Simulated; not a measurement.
The cluster C22⁻. The state is a doublet with charge -1. Geometry PBE-D4/def2-SVP.

Cartesian coordinates in Å:
```
C -1.3290 -1.0717 1.2724
C -0.3045 0.4911 -2.0397
C -2.3629 -0.2124 -3.4477
C -0.3636 1.6758 -3.5157
C -0.3079 -0.4209 2.0211
C -0.8684 -2.2382 3.1601
C -1.1455 0.4805 -3.2240
C -2.4812 -1.1118 -0.9982
C 0.1480 -1.1676 3.2061
C 1.5083 -0.9147 3.2751
C 0.7326 1.3919 -2.5741
C 1.8929 0.1213 2.3055
C 1.7958 1.7735 -1.8297
C 0.7006 0.7360 0.1180
C -1.4775 -0.6582 -0.0915
C 0.7422 0.3196 1.4514
C -1.6997 -2.1789 2.1758
C -2.5787 -0.7391 -2.2289
C -0.4323 0.2683 -0.6416
C 2.9653 1.3463 0.4803
C 1.9279 1.3546 -0.4909
C 2.9374 0.7546 1.6164
```

Single mean-field runs in def2-TZVP are fitted with def2-universal-jkfit. At PBE-D4/def2-TZVP, r2SCAN-D4/def2-TZVP, PBE0-D4/def2-SVP, PBE0-D4/def2-TZVP and others the charge -1 doublet is spin-contaminated (final ⟨S²⟩ up to 2.26, 0.75 for a pure state). Another isomer (doublet) lies 2.76 eV lower at PBE0-D4/def2-TZVP; other spin states weren't run for this one.

(1) Estimate the α-spin orbital energies around the gap (eV) with PBE-D4/def2-TZVP, r2SCAN-D4/def2-TZVP, PBE0-D4/def2-SVP, PBE0-D4/def2-TZVP, CAM-B3LYP-D4/def2-TZVP.

Results:

(1) 
```tsv
orbital	PBE-D4/def2-TZVP	r2SCAN-D4/def2-TZVP	PBE0-D4/def2-SVP	PBE0-D4/def2-TZVP	CAM-B3LYP-D4/def2-TZVP
HOMO−5	-3.53	-3.69	-4.42	-4.51	-5.65
HOMO−4	-3.17	-3.52	-4.25	-4.33	-5.49
HOMO−3	-2.58	-3.15	-4.14	-4.17	-5.45
HOMO−2	-2.41	-2.54	-3.24	-3.36	-4.64
HOMO−1	-2.21	-2.41	-3.01	-3.14	-4.33
HOMO	-2.13	-2.29	-2.94	-3.09	-4.16
LUMO	-1.47	-1.35	-0.70	-0.81	0.08
LUMO+1	-1.06	-0.62	0.15	-0.01	0.94
LUMO+2	-0.85	-0.33	0.52	0.30	1.37
LUMO+3	-0.25	-0.10	0.85	0.63	1.74
LUMO+4	0.16	0.38	1.21	1.08	2.13
LUMO+5	0.39	0.62	1.47	1.33	2.44
β HOMO	-2.01	-2.00	-2.40	-2.55	-3.46
β LUMO	-1.46	-1.12	-0.40	-0.57	0.36
```

Wall times with 22 atoms in the input: PBE0-D4/def2-SVP single point, 19 s; PBE0-D4/def2-TZVP single point, 19 s; PBE-D4/def2-TZVP single point, 21 s; r2SCAN-D4/def2-TZVP single point, 28 s; CAM-B3LYP-D4/def2-TZVP single point, 31 s. They ran on one NVIDIA H100 GPU, with 2 threads of AMD EPYC 7R13. Launch command: `dft run in.yaml --threads 2 --pin off --events-out ev --progress --plain --max-ram 32768MiB --backend cuda --devices 0, --max-vram 18GiB`. This isn't a like-for-like benchmark. The hosts and some GPUs were shared, so the times are rough. The program was a development build.
